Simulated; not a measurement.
Relaxation of a periodic cell of 17 atoms, Si (host Si, host structure diamond, interstitial Si), to a largest force component of 0.03 eV/Å in at most 60 steps.

All numbers below come from DFT PBE, scalar-relativistic, plane waves, PAW. Settings: PAW set soft_1, cutoff 420 eV, k mesh 2x2x2, gaussian smearing 0.02 eV, no spin polarisation.

```xyz
17
Lattice="0.0000 5.4300 5.4300 5.4300 0.0000 5.4300 5.4300 5.4300 0.0000" Properties=species:S:1:pos:R:3:forces:R:3
Si 0.000 0.000 0.000 0.14 0.14 -0.14
Si 1.357 1.357 1.357 -0.12 -0.12 0.03
Si 2.715 2.715 0.000 0.35 0.11 1.85
Si 4.072 4.072 1.357 0.26 0.32 -0.30
Si 2.715 0.000 2.715 0.13 0.06 -0.13
Si 4.072 1.357 4.072 -0.07 -0.13 0.13
Si 5.430 2.715 2.715 -3.15 0.51 -0.56
Si 6.787 4.072 4.072 -0.36 2.80 0.55
Si 0.000 2.715 2.715 0.02 0.11 -0.11
Si 1.357 4.072 4.072 -0.12 -0.02 0.11
Si 2.715 5.430 2.715 0.26 -1.57 -0.07
Si 4.072 6.787 4.072 1.39 -0.16 0.10
Si 2.715 2.715 5.430 0.13 0.13 -0.05
Si 4.072 4.072 6.787 -0.14 -0.14 0.14
Si 5.430 5.430 5.430 -0.33 -0.27 0.28
Si 6.787 6.787 6.787 -0.23 -0.48 -2.39
Si 7.393 7.524 8.796 1.86 -1.27 0.56
```

Where does it end, and by what steps?

The forces met the threshold. The force dipped under the threshold on the way, but the program's further checks kept it going. Limits of this set-up: coarse k mesh, a small cell, in which the defect meets its images. After 19 steps the energy has fallen by 1.103 eV; Si14 moved furthest, 0.47 Å. Joined: Si14–Si17 (3.52 → 2.59 Å).

| step | energy less start (eV) | largest force component (eV/Å) | accepted |
| --- | --- | --- | --- |
| 0 | 0.0000 | 3.154 | yes |
| 1 | -0.7927 | 1.311 | yes |
| 2 | -1.0498 | 0.176 | yes |
| 3 | -1.0678 | 0.097 | yes |
| 4 | -1.0735 | 0.051 | yes |
| 5 | -1.0627 | 0.150 | no |
| 6 | -1.0768 | 0.033 | yes |
| 7 | -1.0787 | 0.028 | yes |
| 8 | -1.0821 | 0.080 | yes |
| 9 | -1.0855 | 0.069 | yes |
| 10 | -1.0799 | 0.134 | no |
| 11 | -1.0878 | 0.030 | yes |
| 12 | -1.0885 | 0.047 | yes |
| 13 | -1.0892 | 0.058 | yes |
| 14 | -1.0913 | 0.084 | yes |
| 15 | -1.0948 | 0.120 | yes |
| 16 | -1.1002 | 0.092 | yes |
| 17 | -1.0835 | 0.225 | no |
| 18 | -1.1027 | 0.037 | yes |
| 19 | -1.1029 | 0.023 | yes |

```xyz
17
Lattice="0.0000 5.4300 5.4300 5.4300 0.0000 5.4300 5.4300 5.4300 0.0000" Properties=species:S:1:pos:R:3
Si 0.077 0.090 -0.088
Si 1.388 1.398 1.325
Si 2.756 2.761 0.012
Si 4.165 4.169 1.263
Si 2.648 0.073 2.772
Si 4.092 1.398 4.034
Si 5.415 2.760 2.672
Si 6.665 4.268 4.192
Si 0.064 2.660 2.772
Si 1.388 4.106 4.034
Si 2.756 5.420 2.671
Si 4.265 6.671 4.190
Si 2.647 2.660 5.359
Si 3.793 3.804 7.057
Si 5.175 5.181 5.680
Si 6.665 6.670 6.594
Si 7.733 7.735 8.557
```

The run took 98 s on 1 thread of Arm Neoverse V2, on a shared host, peak memory 0.53 GiB.
